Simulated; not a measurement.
The numbers below are computed, except where a source is named.
Exchange energies: the exact (Fock) value of the Kohn-Sham orbitals and density-functional approximations, as 100 (|E| - |E exact|)/|E exact|, negative where the magnitude is too small. Species: No [Rn] 5f14 7s2; Lr+ [Rn] 5f14 7s2. Level of theory: non-relativistic Kohn-Sham, exchange-only B88, spin-polarised, spherical densities, point nucleus (a radial shooting solver on a logarithmic mesh with Libxc functionals). Every spin shell is full or empty, so the densities are truly spherical. Functionals are evaluated on that one density, not self-consistently.

functional             No       Lr+
exact (hartree)  -511.660  -519.565
LDA                 -3.36     -3.35
PBE                 -0.29     -0.29
revPBE              -0.22     -0.23
RPBE                -0.19     -0.20
PW86                -0.42     -0.44
OPTX                +2.22     +2.22
B86b                +0.02     +0.01
G96                 +0.52     +0.51
EV93                -0.53     -0.54
revTPSS             -0.84     -0.85
SCAN                +0.02     +0.01
Tao-Mo              -0.78     -0.79

Of two timed runs behind this, the shorter took 0.23 s of wall time and the longer 0.25 s, on one thread (processor not recorded).
